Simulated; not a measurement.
`CB(O)[SiH3]` + CH₃OH → `COB(C)O` + SiH₄ at 600 K and 1 bar (cleavage of the B–Si bond).

Program: an electronic-structure code. Geometries: PBE0-D4/def2-TZVP. ΔE: electronic, gas phase. CCSD(T)/CBS is the MP2 limit (def2-TZVPP, def2-QZVPP) plus CCSD(T) − MP2 in def2-TZVPP, frozen cores. This one scheme is used for every species. One conformer a species, not always the lowest.

```
      species  CCSD(T)/CBS energy (Eh)  H − E (kJ/mol)  S (J/(mol·K))
`CB(O)[SiH3]`               -431.35573           271.6          430.6
        CH₃OH               -115.61712           163.6          277.3
    `COB(C)O`               -255.57080           320.7          429.4
         SiH₄               -291.46306           108.7          242.3
```

H − E and S are ideal-gas, rigid-rotor, harmonic terms from PBE0-D4/def2-TZVP, for one conformer and one mirror image of each species. 1 Eh = 2625.50 kJ/mol, R = 8.31446 J/(mol·K).

Question: By hand: ΔE, ΔH, ΔS and ΔG.

Answer: ΔE = (-255.57080) + (-291.46306) − (-431.35573) − (-115.61712) = -0.06101 Eh = -160.2 kJ/mol. Δ(H − E) = 320.7 + 108.7 − 271.6 − 163.6 = -5.8, so ΔH = -166.0 kJ/mol. ΔS = 429.4 + 242.3 − 430.6 − 277.3 = -36.2 J/(mol·K). ΔG = -166.0 − 600 × (-36.2)/1000 = -144.3 kJ/mol.

Question: By hand: the equilibrium constant, and the temperature at which ΔG would vanish if ΔH and ΔS stayed fixed.

Answer: log₁₀ K = −ΔG/(RT ln 10) = 12.6. ΔG = 0 at ΔH/ΔS = 4586 K, far beyond where these terms or the molecules hold.

ΔH outweighs TΔS. A doubt of 5 kJ/mol in ΔE shifts log₁₀ K by 0.4 here. Other conformers and mirror images would add mixing entropy, several J/(mol·K) or more a flexible species. Modes under 60 cm⁻¹, often nearly free rotors, make the harmonic entropy too high. These are equilibria of isolated gas molecules and say nothing of rates. Largest T1 diagnostic: 0.013 (customary marks: 0.02 for closed shells, 0.045 for open ones).

Wall-clock times of runs on species here (5 to 12 atoms): PBE0-D4/def2-TZVPP single point (4 runs), 0.45 to 3.8 s each on 2 to 4 threads; PBE0-D4/def2-TZVP relaxation (4 runs), 2 to 71 s each on 2 to 4 threads; CCSD(T)/def2-QZVPP single point (2 runs), 12 to 87 s each on 2 threads; CCSD(T)/def2-TZVPP single point (4 runs), 1 s to 4.9 min each on 2 to 4 threads. The processor was Intel Xeon Platinum 8259CL (where recorded). Some hosts were shared with other jobs. The program was a development build.
